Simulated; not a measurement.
The numbers below are computed, except where a source is named.
Numerical settings for neutral berkelium, [Rn] 5f9 7s2. Code: a radial shooting solver on a logarithmic mesh with Libxc functionals. Model: Dirac Kohn-Sham, LDA (Slater exchange, Perdew-Wang correlation), spin-unpolarised, spherical densities, point nucleus; open shells are shared between the two j in proportion to 2j + 1. The defaults (mesh step 0.008 in ln r, mesh end at 40 bohr or more with all orbitals vanishing there, Anderson mixing 0.5 over 9 steps, residual threshold near 1e-9 with the energy settled to 1e-9 hartree or 1e-11 of itself, here a cap of 64 iterations) give E = -32213.269 hartree and 5f7/2 at -2.999 eV in 16 iterations. Run on one thread of a shared host, so times are rough (Arm Neoverse V2): 0.21 s of CPU time, 0.21 s wall, 16 iterations on 2728 mesh points. Changes against that run (0 stands for a change within the tolerance of the run):

[
 {"setting": "mesh step in ln r 0.02", "iterations": "16", "converged": "yes", "E (mhartree)": "+0.00271", "e(5f7/2) (meV)": "0", "CPU (s)": "0.09"},
 {"setting": "mesh step in ln r 0.2", "iterations": "4", "converged": "no", "E (mhartree)": "diverged", "e(5f7/2) (meV)": "-", "CPU (s)": "0.01"},
 {"setting": "mesh step in ln r 0.05", "iterations": "16", "converged": "yes", "E (mhartree)": "+0.668", "e(5f7/2) (meV)": "-0.0794", "CPU (s)": "0.05"},
 {"setting": "mesh end (bohr) 1", "iterations": "14", "converged": "level above zero", "E (mhartree)": "+5.16e+05", "e(5f7/2) (meV)": "+5.65e+05", "CPU (s)": "0.15"},
 {"setting": "mesh end (bohr) 3", "iterations": "14", "converged": "level above zero", "E (mhartree)": "+3.88e+03", "e(5f7/2) (meV)": "+2.1e+04", "CPU (s)": "0.15"},
 {"setting": "residual threshold 1e-16", "iterations": "64", "converged": "no", "E (mhartree)": "0", "e(5f7/2) (meV)": "0", "CPU (s)": "0.43"},
 {"setting": "residual threshold 0.01", "iterations": "9", "converged": "yes", "E (mhartree)": "+0.00129", "e(5f7/2) (meV)": "+12.1", "CPU (s)": "0.15"},
 {"setting": "mixing 1.5", "iterations": "21", "converged": "yes", "E (mhartree)": "0", "e(5f7/2) (meV)": "0", "CPU (s)": "0.29"},
 {"setting": "linear mixing, mixing 0.2", "iterations": "64", "converged": "no", "E (mhartree)": "0", "e(5f7/2) (meV)": "0", "CPU (s)": "0.63"},
 {"setting": "linear mixing, mixing 1", "iterations": "64", "converged": "no", "E (mhartree)": "+1.97e+06", "e(5f7/2) (meV)": "+3.02e+03", "CPU (s)": "3.8"},
 {"setting": "mixing history 20", "iterations": "20", "converged": "yes", "E (mhartree)": "0", "e(5f7/2) (meV)": "0", "CPU (s)": "0.25"},
 {"setting": "iteration cap 3", "iterations": "3", "converged": "no", "E (mhartree)": "+137", "e(5f7/2) (meV)": "-3.09e+03", "CPU (s)": "0.06"}
]

Settled on a wrong energy, with an occupied level pushed above zero by the early mesh end: mesh end (bohr) 1 (+516 hartree); mesh end (bohr) 3 (+3.88 hartree). Apart from these: no run marked as converged misses the energy by more than 1 mhartree. A mesh that ends early acts as a hard wall.
